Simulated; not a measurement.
WCp2(SH)2 (C10H12S2W). The state is a singlet with charge 0. Geometry PBE-D4/def2-SVP.

```tsv
atom	x (Å)	y (Å)	z (Å)
W1	0.0548	-0.1970	0.1447
C2	0.2191	0.8364	-1.8726
C3	-0.3941	-0.4477	-2.1204
C4	0.6242	-1.4358	-1.8896
C5	1.8076	-0.7878	-1.4660
C6	1.5739	0.6269	-1.4138
H7	-0.2436	1.8104	-2.0626
H8	-1.3981	-0.6388	-2.5161
H9	0.4791	-2.5194	-1.9421
H10	2.7227	-1.2902	-1.1370
H11	2.3140	1.3977	-1.1703
C12	-0.5914	2.0630	0.6028
C13	0.0088	1.4862	1.7574
C14	-0.8484	0.3995	2.1763
C15	-1.9768	0.3464	1.2884
C16	-1.8092	1.3575	0.3118
H17	-0.1783	2.8974	0.0241
H18	0.9289	1.8136	2.2525
H19	-0.6702	-0.2659	3.0258
H20	-2.7887	-0.3870	1.3271
H21	-2.4726	1.5348	-0.5440
S22	-0.8981	-2.4091	0.5295
H23	0.0607	-3.0106	1.3146
S24	1.9057	-0.9384	1.5419
H25	1.5700	-2.2419	1.8378
```

In the def2 sets W takes a core potential; there is no spin–orbit coupling.

Task: Estimate the orbital energies around the gap (eV) with PBE-D4/def2-TZVP, BLYP-D4/def2-TZVP, r2SCAN-D4/def2-TZVP, r2SCANh-D4/def2-TZVP, PBE0-D4/def2-SVP.

Result: 
```tsv
orbital	PBE-D4/def2-TZVP	BLYP-D4/def2-TZVP	r2SCAN-D4/def2-TZVP	r2SCANh-D4/def2-TZVP	PBE0-D4/def2-SVP
HOMO−13	-9.67	-9.55	-10.05	-10.61	-11.26
HOMO−12	-9.60	-9.46	-9.96	-10.51	-11.15
HOMO−11	-9.57	-9.40	-9.94	-10.50	-11.07
HOMO−10	-9.23	-9.07	-9.60	-10.10	-10.60
HOMO−9	-8.47	-8.29	-8.80	-9.25	-9.71
HOMO−8	-7.71	-7.48	-7.92	-8.35	-8.91
HOMO−7	-7.62	-7.40	-7.85	-8.28	-8.82
HOMO−6	-7.42	-7.20	-7.63	-8.07	-8.62
HOMO−5	-7.09	-6.87	-7.29	-7.69	-8.19
HOMO−4	-6.84	-6.60	-7.08	-7.50	-7.93
HOMO−3	-5.86	-5.67	-6.07	-6.45	-6.85
HOMO−2	-4.79	-4.60	-4.97	-5.35	-5.76
HOMO−1	-4.74	-4.56	-4.94	-5.34	-5.75
HOMO	-4.47	-4.31	-4.64	-5.02	-5.52
LUMO	-1.80	-1.67	-1.63	-1.29	-0.90
LUMO+1	-1.58	-1.42	-1.39	-1.07	-0.65
LUMO+2	-1.23	-1.11	-1.03	-0.69	-0.27
LUMO+3	-1.12	-0.99	-0.91	-0.57	-0.10
LUMO+4	-0.32	-0.23	-0.03	0.31	0.77
LUMO+5	-0.15	-0.06	0.22	0.56	1.01
```

Wall time of the runs with 25 atoms in the input: PBE0-D4/def2-SVP single point, 13 s; BLYP-D4/def2-TZVP single point, 15 s; PBE-D4/def2-TZVP single point, 17 s; r2SCAN-D4/def2-TZVP single point, 30 s; r2SCANh-D4/def2-TZVP single point, 42 s. They ran on 4 threads of Intel Xeon Platinum 8259CL. Launch command: `dft run in.yaml --threads 4 --pin off --events-out ev --progress --plain --max-ram 6963MiB`. Each time covers all that its run computed. The hosts were shared, and the program was a development build.
